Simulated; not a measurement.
Spin states of HgCl2, started from a rough parent molecule geometry. Each multiplicity (1, 3) was relaxed separately from this start (or a copy with other small noise):

```xyz
3

Hg    -0.0084     0.0049    -0.0166
Cl     1.6219     0.4373    -1.5353
Cl    -1.6135    -0.4422     1.5520
```

Charge 0. Energies are electronic, without zero-point terms. Runs at multiplicity 5 are not shown (unconverged, doubtful or too high), so this orders the listed states alone. The multiplicity alone is fixed; the spatial state is the one that the search reached.

Give the order of the spin states from r2SCAN/def2-TZVP with def2 ECPs (unrestricted).

Singlet < triplet. The singlet lies lowest; the triplet follows 66.0 kcal/mol above it.

```tsv
state	ΔE (kcal/mol)	<S²>	point group	bonding	Hessian
singlet	0.0	0.00	D∞h	same bonds, linear	minimum
triplet	66.0	2.01	C2v	same bonds, bent, 63°, with the ligands Cl···Cl only 2.74 Å apart	minimum
```

- singlet: distances Hg1–Cl2 2.262 Å, Hg1–Cl3 2.262 Å; angles at Hg1 180°.
- triplet: distances Hg1–Cl2 2.609 Å, Hg1–Cl3 2.609 Å; angles at Hg1 63°.

Spin–orbit coupling is left out, which matters for heavy atoms.
